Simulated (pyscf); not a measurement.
cyclic C₃H₂N (SMILES [N]=c1cc1) [doublet] → •HC=CH–C≡N, a ring opening (doublet surface; C–C broken, none formed). Structures and frequencies: ωB97X-D3(BJ)/def2-SVP in PySCF. Correlated levels are frozen-core, on RHF or UHF. ΔMP2 is the change of the MP2 total energy from the triple- to the quadruple-zeta basis. Energies in kcal/mol from the reactant's lowest minimum found.

AM1 to PM7: differences of heats of formation from MOPAC. Open shells are spin-unrestricted. 

Task: In single points PM6 puts the saddle at -0.4 kcal/mol and the reaction energy at -31.3 kcal/mol. Should these be trusted to within a few kcal/mol? Compare with CCSD(T)/def2-TZVPP + ΔMP2(QZVPP).

Result: CCSD(T)/def2-TZVPP + ΔMP2(QZVPP) gives ΔE‡ = 4.3 kcal/mol and ΔE = -25.3 kcal/mol. PM6 lies 4.6 kcal/mol under it in the barrier and 6.0 kcal/mol under it in the reaction energy, so on this step it does not hold to within 3.0 kcal/mol. At PM6 this geometry lies under one side, so its ΔE‡ may be no barrier of that level. CCSD(T)/def2-TZVPP + ΔMP2(QZVPP) has limits of its own. cyclic C₃H₂N (SMILES [N]=c1cc1) [doublet] lies 30.0 kcal/mol over its isomer H₂C=C•–C≡N (electronic energy, ωB97M-D3(BJ)). •HC=CH–C≡N lies 7.5 kcal/mol over its isomer H₂C=C•–C≡N (electronic energy, ωB97M-D3(BJ)). This is the saddle that the search found; another between the same sides may lie lower. The CCSD(T) − MP2 part came from the unnamed code, without density fitting, on the same reference. An open-shell T1 diagnostic exceeds 0.045. A UHF reference is spin-contaminated (<S²> up to 1.15), which harms MP2 most.
